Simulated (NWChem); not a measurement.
System: C4H6O; SMILES C1(C)=CCO1

```xyz
11

C      0.0456     1.8859     0.0000
C     -0.1169     0.4130     0.0000
C     -1.0750    -0.5338     0.0000
C      0.0478    -1.5300     0.0000
O      0.9813    -0.4171     0.0000
H     -0.4188     2.3385     0.8890
H      1.1155     2.1345     0.0000
H     -0.4188     2.3385    -0.8890
H     -2.1603    -0.5709     0.0000
H      0.1841    -2.1468     0.9032
H      0.1841    -2.1468    -0.9032
```
Atoms are numbered in this order, from 1.

This is a stationary point of PBE0/def2-SVP (NWChem), point group Cs. 

Is it a minimum? If not, what does it relax to?

No. It has an imaginary frequency of 161i cm⁻¹. Following that mode (on a finer grid) lowers the energy by 1.4 kcal/mol and ends, with real frequencies alone, at point group Cs:
```xyz
11

C      0.0516     1.8815     0.0149
C     -0.1067     0.4145     0.0024
C     -1.0446    -0.5289    -0.2020
C      0.0428    -1.5285     0.0703
O      0.9583    -0.4182     0.2666
H      0.3993     2.2234     1.0028
H      0.8055     2.1942    -0.7252
H     -0.9017     2.3734    -0.2175
H     -2.1015    -0.5605    -0.4498
H     -0.0369    -2.1310     0.9898
H      0.3763    -2.1607    -0.7687
```
